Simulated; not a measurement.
**Molecular dynamics of C2H8FGa**

input.yaml

```yaml
crystal:
  periodic: [false, false, false]
  atoms:
    - { symbol: Ga, position_ang: [0.070679, 0.076726, 0.108356] }
    - { symbol: H, position_ang: [0.81431, 1.089428, 1.40061] }
    - { symbol: C, position_ang: [0.316288, 0.960709, -1.636746] }
    - { symbol: C, position_ang: [-1.262793, -1.144201, 0.895325] }
    - { symbol: H, position_ang: [1.559763, 0.35329, 1.266385] }
    - { symbol: F, position_ang: [1.974947, -0.613717, 0.73583] }
    - { symbol: H, position_ang: [-0.232605, 1.913646, -1.668091] }
    - { symbol: H, position_ang: [1.380713, 1.176053, -1.800229] }
    - { symbol: H, position_ang: [-0.048093, 0.332408, -2.46122] }
    - { symbol: H, position_ang: [-2.133789, -0.583311, 1.265387] }
    - { symbol: H, position_ang: [-0.820741, -1.688062, 1.740432] }
    - { symbol: H, position_ang: [-1.61868, -1.87297, 0.153959] }
basis:
  gaussian: { orbitals: def2-mTZVP }
hamiltonian:
  xc: pbe
md:
  timestep: 0.5
  n_steps: 200
  ensemble: nve
  temperature: 300.0
  initial_velocities: maxwell_boltzmann
  seed: 11980
```

Launched with:

```bash
$ dft run input.yaml --threads 2 --pin off --max-ram 3072MiB --backend cpu --events-out ev --progress --plain --runs-dir out
```

It starts at the highest image of a converged band, a first-order saddle point between two minima.

Output, in part (one step line in 3, the closing report, with atoms numbered from 0):

```
md step     0: t =     0.00 fs  T =   300.0 K  F+E_penalty+E_count = -57287.03737579 eV  E_kin = 0.387780 eV  conserved = -57286.64959579 eV  (29 SCF iters)
md step     3: t =     1.50 fs  T =   235.6 K  F+E_penalty+E_count = -57286.95281619 eV  E_kin = 0.304597 eV  conserved = -57286.64821908 eV  (32 SCF iters)
md step     6: t =     3.00 fs  T =   161.1 K  F+E_penalty+E_count = -57286.85533803 eV  E_kin = 0.208193 eV  conserved = -57286.64714460 eV  (32 SCF iters)
md step     9: t =     4.50 fs  T =   172.4 K  F+E_penalty+E_count = -57286.87123094 eV  E_kin = 0.222825 eV  conserved = -57286.64840564 eV  (32 SCF iters)
md step    12: t =     6.00 fs  T =   166.8 K  F+E_penalty+E_count = -57286.86426329 eV  E_kin = 0.215558 eV  conserved = -57286.64870533 eV  (32 SCF iters)
md step    15: t =     7.50 fs  T =   116.1 K  F+E_penalty+E_count = -57286.79750925 eV  E_kin = 0.150114 eV  conserved = -57286.64739569 eV  (32 SCF iters)
md step    18: t =     9.00 fs  T =   136.7 K  F+E_penalty+E_count = -57286.82405604 eV  E_kin = 0.176690 eV  conserved = -57286.64736652 eV  (52 SCF iters)
md step    21: t =    10.50 fs  T =   224.8 K  F+E_penalty+E_count = -57286.93971804 eV  E_kin = 0.290555 eV  conserved = -57286.64916322 eV  (32 SCF iters)
md step    24: t =    12.00 fs  T =   226.4 K  F+E_penalty+E_count = -57286.94153131 eV  E_kin = 0.292668 eV  conserved = -57286.64886321 eV  (32 SCF iters)
md step    27: t =    13.50 fs  T =   165.8 K  F+E_penalty+E_count = -57286.86166206 eV  E_kin = 0.214323 eV  conserved = -57286.64733878 eV  (31 SCF iters)
md step    30: t =    15.00 fs  T =   172.1 K  F+E_penalty+E_count = -57286.87055956 eV  E_kin = 0.222487 eV  conserved = -57286.64807236 eV  (32 SCF iters)
md step    33: t =    16.50 fs  T =   189.1 K  F+E_penalty+E_count = -57286.89335257 eV  E_kin = 0.244417 eV  conserved = -57286.64893551 eV  (30 SCF iters)
md step    36: t =    18.00 fs  T =   138.7 K  F+E_penalty+E_count = -57286.82724838 eV  E_kin = 0.179276 eV  conserved = -57286.64797274 eV  (33 SCF iters)
md step    39: t =    19.50 fs  T =   110.9 K  F+E_penalty+E_count = -57286.79028953 eV  E_kin = 0.143326 eV  conserved = -57286.64696361 eV  (32 SCF iters)
md step    42: t =    21.00 fs  T =   188.2 K  F+E_penalty+E_count = -57286.89166178 eV  E_kin = 0.243206 eV  conserved = -57286.64845597 eV  (32 SCF iters)
md step    45: t =    22.50 fs  T =   240.8 K  F+E_penalty+E_count = -57286.96057445 eV  E_kin = 0.311231 eV  conserved = -57286.64934382 eV  (32 SCF iters)
md step    48: t =    24.00 fs  T =   192.5 K  F+E_penalty+E_count = -57286.89653402 eV  E_kin = 0.248814 eV  conserved = -57286.64772010 eV  (31 SCF iters)
md step    51: t =    25.50 fs  T =   180.2 K  F+E_penalty+E_count = -57286.88038734 eV  E_kin = 0.232936 eV  conserved = -57286.64745112 eV  (49 SCF iters)
md step    54: t =    27.00 fs  T =   231.2 K  F+E_penalty+E_count = -57286.94775546 eV  E_kin = 0.298906 eV  conserved = -57286.64884976 eV  (32 SCF iters)
md step    57: t =    28.50 fs  T =   225.7 K  F+E_penalty+E_count = -57286.94031800 eV  E_kin = 0.291678 eV  conserved = -57286.64863994 eV  (32 SCF iters)
md step    60: t =    30.00 fs  T =   180.1 K  F+E_penalty+E_count = -57286.88015102 eV  E_kin = 0.232858 eV  conserved = -57286.64729285 eV  (33 SCF iters)
md step    63: t =    31.50 fs  T =   213.5 K  F+E_penalty+E_count = -57286.92367258 eV  E_kin = 0.275993 eV  conserved = -57286.64767930 eV  (32 SCF iters)
md step    66: t =    33.00 fs  T =   289.4 K  F+E_penalty+E_count = -57287.02320779 eV  E_kin = 0.374053 eV  conserved = -57286.64915462 eV  (32 SCF iters)
md step    69: t =    34.50 fs  T =   281.1 K  F+E_penalty+E_count = -57287.01176471 eV  E_kin = 0.363286 eV  conserved = -57286.64847869 eV  (32 SCF iters)
md step    72: t =    36.00 fs  T =   245.7 K  F+E_penalty+E_count = -57286.96496317 eV  E_kin = 0.317626 eV  conserved = -57286.64733742 eV  (31 SCF iters)
md step    75: t =    37.50 fs  T =   279.4 K  F+E_penalty+E_count = -57287.00950727 eV  E_kin = 0.361126 eV  conserved = -57286.64838085 eV  (31 SCF iters)
md step    78: t =    39.00 fs  T =   297.4 K  F+E_penalty+E_count = -57287.03328504 eV  E_kin = 0.384382 eV  conserved = -57286.64890266 eV  (32 SCF iters)
md step    81: t =    40.50 fs  T =   251.4 K  F+E_penalty+E_count = -57286.97273834 eV  E_kin = 0.324982 eV  conserved = -57286.64775625 eV  (33 SCF iters)
md step    84: t =    42.00 fs  T =   244.0 K  F+E_penalty+E_count = -57286.96268356 eV  E_kin = 0.315355 eV  conserved = -57286.64732842 eV  (30 SCF iters)
md step    87: t =    43.50 fs  T =   307.9 K  F+E_penalty+E_count = -57287.04679138 eV  E_kin = 0.397962 eV  conserved = -57286.64882983 eV  (32 SCF iters)
md step    90: t =    45.00 fs  T =   315.9 K  F+E_penalty+E_count = -57287.05724479 eV  E_kin = 0.408345 eV  conserved = -57286.64889970 eV  (30 SCF iters)
md step    93: t =    46.50 fs  T =   264.9 K  F+E_penalty+E_count = -57286.98981984 eV  E_kin = 0.342418 eV  conserved = -57286.64740146 eV  (31 SCF iters)
md step    96: t =    48.00 fs  T =   275.8 K  F+E_penalty+E_count = -57287.00457929 eV  E_kin = 0.356443 eV  conserved = -57286.64813593 eV  (31 SCF iters)
md step    99: t =    49.50 fs  T =   294.7 K  F+E_penalty+E_count = -57287.02976338 eV  E_kin = 0.380918 eV  conserved = -57286.64884549 eV  (30 SCF iters)
md step   102: t =    51.00 fs  T =   256.9 K  F+E_penalty+E_count = -57286.97996166 eV  E_kin = 0.332024 eV  conserved = -57286.64793783 eV  (31 SCF iters)
md step   105: t =    52.50 fs  T =   241.9 K  F+E_penalty+E_count = -57286.96003457 eV  E_kin = 0.312651 eV  conserved = -57286.64738333 eV  (31 SCF iters)
md step   108: t =    54.00 fs  T =   296.9 K  F+E_penalty+E_count = -57287.03219774 eV  E_kin = 0.383715 eV  conserved = -57286.64848275 eV  (32 SCF iters)
md step   111: t =    55.50 fs  T =   327.3 K  F+E_penalty+E_count = -57287.07188050 eV  E_kin = 0.423030 eV  conserved = -57286.64885063 eV  (30 SCF iters)
md step   114: t =    57.00 fs  T =   300.4 K  F+E_penalty+E_count = -57287.03618627 eV  E_kin = 0.388285 eV  conserved = -57286.64790147 eV  (30 SCF iters)
md step   117: t =    58.50 fs  T =   293.7 K  F+E_penalty+E_count = -57287.02770467 eV  E_kin = 0.379631 eV  conserved = -57286.64807332 eV  (31 SCF iters)
md step   120: t =    60.00 fs  T =   297.8 K  F+E_penalty+E_count = -57287.03346819 eV  E_kin = 0.384897 eV  conserved = -57286.64857142 eV  (32 SCF iters)
md step   123: t =    61.50 fs  T =   268.0 K  F+E_penalty+E_count = -57286.99462380 eV  E_kin = 0.346434 eV  conserved = -57286.64818957 eV  (32 SCF iters)
md step   126: t =    63.00 fs  T =   237.2 K  F+E_penalty+E_count = -57286.95433720 eV  E_kin = 0.306666 eV  conserved = -57286.64767086 eV  (32 SCF iters)
md step   129: t =    64.50 fs  T =   254.4 K  F+E_penalty+E_count = -57286.97681543 eV  E_kin = 0.328881 eV  conserved = -57286.64793421 eV  (31 SCF iters)
md step   132: t =    66.00 fs  T =   297.4 K  F+E_penalty+E_count = -57287.03296456 eV  E_kin = 0.384473 eV  conserved = -57286.64849113 eV  (30 SCF iters)
md step   135: t =    67.50 fs  T =   314.1 K  F+E_penalty+E_count = -57287.05457645 eV  E_kin = 0.406064 eV  conserved = -57286.64851288 eV  (30 SCF iters)
md step   138: t =    69.00 fs  T =   303.0 K  F+E_penalty+E_count = -57287.03969407 eV  E_kin = 0.391628 eV  conserved = -57286.64806613 eV  (31 SCF iters)
md step   141: t =    70.50 fs  T =   298.1 K  F+E_penalty+E_count = -57287.03366439 eV  E_kin = 0.385369 eV  conserved = -57286.64829541 eV  (31 SCF iters)
md step   144: t =    72.00 fs  T =   283.1 K  F+E_penalty+E_count = -57287.01445619 eV  E_kin = 0.365988 eV  conserved = -57286.64846822 eV  (31 SCF iters)
md step   147: t =    73.50 fs  T =   241.5 K  F+E_penalty+E_count = -57286.96032739 eV  E_kin = 0.312159 eV  conserved = -57286.64816806 eV  (31 SCF iters)
md step   150: t =    75.00 fs  T =   206.8 K  F+E_penalty+E_count = -57286.91497156 eV  E_kin = 0.267352 eV  conserved = -57286.64761971 eV  (32 SCF iters)
md step   153: t =    76.50 fs  T =   226.8 K  F+E_penalty+E_count = -57286.94124441 eV  E_kin = 0.293132 eV  conserved = -57286.64811244 eV  (31 SCF iters)
md step   156: t =    78.00 fs  T =   259.5 K  F+E_penalty+E_count = -57286.98403139 eV  E_kin = 0.335429 eV  conserved = -57286.64860273 eV  (31 SCF iters)
md step   159: t =    79.50 fs  T =   262.2 K  F+E_penalty+E_count = -57286.98692360 eV  E_kin = 0.338867 eV  conserved = -57286.64805707 eV  (30 SCF iters)
md step   162: t =    81.00 fs  T =   274.4 K  F+E_penalty+E_count = -57287.00283434 eV  E_kin = 0.354634 eV  conserved = -57286.64820023 eV  (31 SCF iters)
md step   165: t =    82.50 fs  T =   283.5 K  F+E_penalty+E_count = -57287.01521029 eV  E_kin = 0.366492 eV  conserved = -57286.64871829 eV  (30 SCF iters)
md step   168: t =    84.00 fs  T =   245.9 K  F+E_penalty+E_count = -57286.96618118 eV  E_kin = 0.317887 eV  conserved = -57286.64829412 eV  (31 SCF iters)
md step   171: t =    85.50 fs  T =   201.3 K  F+E_penalty+E_count = -57286.90792756 eV  E_kin = 0.260182 eV  conserved = -57286.64774539 eV  (31 SCF iters)
md step   174: t =    87.00 fs  T =   197.0 K  F+E_penalty+E_count = -57286.90285239 eV  E_kin = 0.254610 eV  conserved = -57286.64824204 eV  (32 SCF iters)
md step   177: t =    88.50 fs  T =   198.6 K  F+E_penalty+E_count = -57286.90487109 eV  E_kin = 0.256708 eV  conserved = -57286.64816313 eV  (31 SCF iters)
md step   180: t =    90.00 fs  T =   209.4 K  F+E_penalty+E_count = -57286.91856959 eV  E_kin = 0.270671 eV  conserved = -57286.64789906 eV  (49 SCF iters)
md step   183: t =    91.50 fs  T =   248.0 K  F+E_penalty+E_count = -57286.96891337 eV  E_kin = 0.320502 eV  conserved = -57286.64841180 eV  (31 SCF iters)
md step   186: t =    93.00 fs  T =   266.7 K  F+E_penalty+E_count = -57286.99343877 eV  E_kin = 0.344757 eV  conserved = -57286.64868225 eV  (31 SCF iters)
md step   189: t =    94.50 fs  T =   246.5 K  F+E_penalty+E_count = -57286.96663239 eV  E_kin = 0.318637 eV  conserved = -57286.64799530 eV  (30 SCF iters)
md step   192: t =    96.00 fs  T =   236.8 K  F+E_penalty+E_count = -57286.95437941 eV  E_kin = 0.306034 eV  conserved = -57286.64834507 eV  (32 SCF iters)
md step   195: t =    97.50 fs  T =   217.6 K  F+E_penalty+E_count = -57286.92963269 eV  E_kin = 0.281329 eV  conserved = -57286.64830364 eV  (31 SCF iters)
md step   198: t =    99.00 fs  T =   191.4 K  F+E_penalty+E_count = -57286.89524808 eV  E_kin = 0.247383 eV  conserved = -57286.64786546 eV  (31 SCF iters)
md step   200: t =   100.00 fs  T =   191.3 K  F+E_penalty+E_count = -57286.89522155 eV  E_kin = 0.247334 eV  conserved = -57286.64788732 eV  (49 SCF iters)
Total energy: -57286.89526670 eV, -2105.2545705988 hartree
Atom 0 at    -0.105880     0.291213     0.177668 Å, force     0.165599    -0.137777     0.091806 eV/Å
Atom 1 at     0.717489     0.994015     1.400956 Å, force     0.037461    -0.115163    -0.136133 eV/Å
Atom 2 at     0.288878     0.695813    -1.719823 Å, force    -0.652775    -1.125600     1.002853 eV/Å
Atom 3 at    -1.218035    -1.273215     0.663360 Å, force    -0.063254    -0.272864    -1.585338 eV/Å
Atom 4 at     2.147502    -0.305227     1.277283 Å, force     0.443794    -0.623472    -0.538981 eV/Å
Atom 5 at     2.566078    -1.004357     0.745498 Å, force    -0.588483     0.808628     0.589882 eV/Å
Atom 6 at    -0.650791     0.814169    -2.258354 Å, force     0.061391     0.226657    -0.417985 eV/Å
Atom 7 at     1.006031     1.461223    -1.821067 Å, force     0.643197     1.421568    -0.398932 eV/Å
Atom 8 at     0.794559    -0.220863    -2.030782 Å, force    -0.055754    -0.381379    -0.337099 eV/Å
Atom 9 at    -2.277988    -1.252016     0.367122 Å, force    -0.012371     0.304338     0.008576 eV/Å
Atom 10 at    -1.175602    -1.441503     1.720815 Å, force     0.183739    -0.573771     0.737941 eV/Å
Atom 11 at    -0.795894    -2.108994     0.018693 Å, force    -0.162543     0.468836     0.983409 eV/Å
Dipole moment:    -0.340498     0.218577     0.009758 e Å
```

The run went to its last step. The conserved energy stayed within 0.22 meV per atom of its start (net change 0.14 meV per atom), so the integration is sound. A run of 0.1 ps of so small a system gives no equilibrium averages. The orbitals stay closed-shell, which can raise the energy where a bond breaks towards radicals; this wasn't checked here.

The step under study would form Ga1–F6, H2–H5 and break Ga1–H2, H5–F6. These pairs go: Ga1–F6 2.12 → 3.02 Å, H2–H5 1.06 → 1.94 Å, Ga1–H2 1.80 → 1.63 Å, H5–F6 1.18 → 0.97 Å. In the last frame they stand as before the step (other bonds may differ from the relaxed reactants and products). Also parted: Ga1–H5 1.91 → 2.58 Å. It ends as C2H7Ga + FH. Pairs count as bonded within 1.25 times the sum of covalent radii (0.12 Å more for H–H).

Last frame:

```xyz
12
Properties=species:S:1:pos:R:3
Ga -0.106 0.291 0.178
H 0.718 0.994 1.401
C 0.289 0.696 -1.720
C -1.218 -1.273 0.663
H 2.147 -0.305 1.277
F 2.566 -1.004 0.746
H -0.651 0.814 -2.258
H 1.006 1.461 -1.821
H 0.795 -0.221 -2.031
H -2.278 -1.252 0.367
H -1.176 -1.442 1.721
H -0.796 -2.109 0.019
```

Run time: 8.1 min on 2 threads of Arm Neoverse V1 (shared host), peak memory 0.15 GiB.
